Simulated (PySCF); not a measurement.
Vertical excitations of a molecule C₃H₅FO₂ from PySCF with TDA-LC-ωPBE/def2-SVPD, as energy in eV (oscillator strength): 5.95 (0.001), 8.26 (0.058), 8.97 (0.106), 9.13 (0.029), 9.16 (0.005), 9.46 (0.137), 9.61 (0.027), 9.95 (0.042), 10.02 (0.006), 10.24 (0.012). Lowest triplet (TDA): 5.39 eV. The structure is a stationary point at PBE0-D3(BJ)/def2-SVP. The values are those of a single conformer.

Problem. Which molecule gave these data?
A) C[C@H](F)C(=O)O
B) O[C@@H]1[C@H](O)[C@@H]1F
C) CC1(F)OCO1

Solution. A, C[C@H](F)C(=O)O
